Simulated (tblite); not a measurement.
C₂H₆ClSi₄ (doublet state).
Structure used (GFN2-xTB), in Å, numbered top down from 1:
```xyz
13
C2H6ClSi4 angstrom
C      2.984    0.224   -1.680
C      2.088    0.590   -0.964
Si     0.708    1.039    0.185
Si     0.225   -0.434    1.957
Si    -1.710   -1.231    0.914
Si    -1.390    0.432   -0.722
Cl    -2.757    1.969   -0.539
H      3.766   -0.077   -2.318
H      1.032    2.433    0.542
H      1.226   -1.276    2.641
H     -2.914   -1.168    1.756
H     -1.774   -2.592    0.353
H     -1.488    0.091   -2.143
```

All values are computed: GFN2-xTB (tblite) harmonic vibrations without scaling, gas phase. Errors from tens to a few hundred cm⁻¹ against measured bands are possible. Modes of hydrogen on silicon can be 10 to 20 % off. One conformer, not necessarily the lowest. Open shells enter through the occupations alone, without spin polarisation, and single modes of such species can be off by tens of per cent.

Harmonic wavenumbers (cm⁻¹): 40.0, 63.9, 71.2, 104.6, 137.4, 210.2, 233.5, 244.1, 250.7, 332.4, 339.0, 353.1, 373.8, 381.0, 412.6, 429.1, 482.2, 513.8, 530.4, 581.3, 627.7, 639.2, 659.7, 674.5, 691.0, 843.9, 2103.1, 2122.1, 2123.4, 2159.1, 2177.6, 2182.5, 3345.6.

A = 1201, B = 773.4, C = 562.9 MHz; mass 176.924 u (most abundant isotopes); point group C1, symmetry number 1; spin multiplicity 2.

Q: Zero-point energy?

A: Half the sum of the wavenumbers: 13217 cm⁻¹ = 37.79 kcal/mol.

Q: Entropy at 298.15 K, 1 bar (ideal gas, RRHO, classical rotation)?

A: Translation 41.44, rotation 30.80, vibration 39.19, spin (R ln 2) 1.38: S = 112.8 cal/(mol K).

Q: And Cp and H(298.15 K) − H(0)?

A: Cp = 45.49 cal/(mol K), of which vibrations give 37.54 (their classical limit is 33 R = 65.6); H(298.15 K) − H(0) = 8.51 kcal/mol without the zero-point energy, 6.14 from vibrations.

Q: Which modes carry the vibrational entropy at 298.15 K?

A: 40.0 cm⁻¹: 5.26; 63.9 cm⁻¹: 4.33; 71.2 cm⁻¹: 4.12; 104.6 cm⁻¹: 3.37; 137.4 cm⁻¹: 2.84; 210.2 cm⁻¹: 2.04 cal/(mol K); the other 27 give 17.23 together.

Q: How do the functions run with temperature in this model?

A: 
```
T (K)  S (cal/(mol K))  Cp (cal/(mol K))  H − H(0) (kcal/mol)  G − H(0) (kcal/mol)  ln q(vib)
  100             76.3              22.2                 1.46                -6.17       2.36
  200             96.4              36.6                 4.44               -14.83       5.87
  300            113.1              45.6                 8.59               -25.33       9.42
  500            138.7              54.3                18.71               -50.66      15.87
  800            165.9              61.1                36.11               -96.59      23.76
 1000            179.8              64.0                48.62              -131.20      28.13
```

q(vib) and H(0) count from the zero-point level.

Hindered rotation and anharmonicity are outside this model. Other conformers, if any are populated, would add a mixing term that is left out. The structure is chiral; the term R ln 2 for an equal mix with its mirror image is left out.

Run time: the GFN2-xTB harmonic vibrations run behind this (13 atoms in its input) took 0.79 s on one thread of Intel Xeon Platinum 8581C, with a peak memory of 0.18 GiB. The host was shared with other jobs.
